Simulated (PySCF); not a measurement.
# From a computed spectrum to the compound

A species of 11 atoms with charge 2 has these harmonic modes (BP86, small Gaussian bases with core potentials, PySCF 2.14.0):

| cm⁻¹ | km/mol | symmetry |
| --- | --- | --- |
| -15 | – | a'' |
| 60 | 1.2 | a' |
| 211 | 1.3 | a' |
| 224 | 6.8 | a' |
| 231 | 9.0 | a'' |
| 299 | 1.9 | a'' |
| 315 | 9.2 | a' |
| 319 | 1.8 | a' |
| 568 | 1.4 | a'' |
| 688 | 1.9 | a' |
| 741 | 31.8 | a' |
| 784 | 20.3 | a'' |
| 814 | 51.3 | a'' |
| 836 | 48.2 | a' |
| 948 | 6.1 | a'' |
| 973 | 0.8 | a'' |
| 1009 | 4.0 | a' |
| 1050 | 35.1 | a' |
| 1051 | 0.1 | a'' |
| 1078 | 0.4 | a' |
| 1271 | 37.9 | a'' |
| 1481 | 33.8 | a' |
| 2167 | 296.5 | a' |
| 3040 | 77.7 | a'' |
| 3042 | 155.9 | a' |
| 3096 | 59.9 | a'' |
| 3114 | 95.6 | a' |

(1) Which species is it, and in which structure?

## Answers

(1) [W(C4H4)(CO)]2+ (triplet):
```xyz
11

W    -0.1775    0.1690   -0.1193
C     1.2387    0.1849    1.2526
C     0.3095    0.7118    2.2852
C    -0.6526   -0.2839    2.3061
C    -0.1156   -1.2168    1.2820
H     2.3220   -0.0636    1.3201
H     0.3771    1.6683    2.8381
H    -1.5943   -0.3722    2.8810
H     0.1716   -2.2893    1.3668
C     0.5336   -0.5582   -2.0327
O     0.9759   -1.0054   -2.9789
```
 Negative wavenumbers this small are taken as noise. On relaxing from the template, bonds within or between ligands changed, so the formula names the start rather than the bonding at the end. Open shells may have lower solutions than the one found.
 This is one of several that fit.

Run time: the PySCF run behind this (11 atoms in its input) took 3.3 min of wall time on 4 threads of Arm Neoverse V2. The host was shared, so the time is rough.
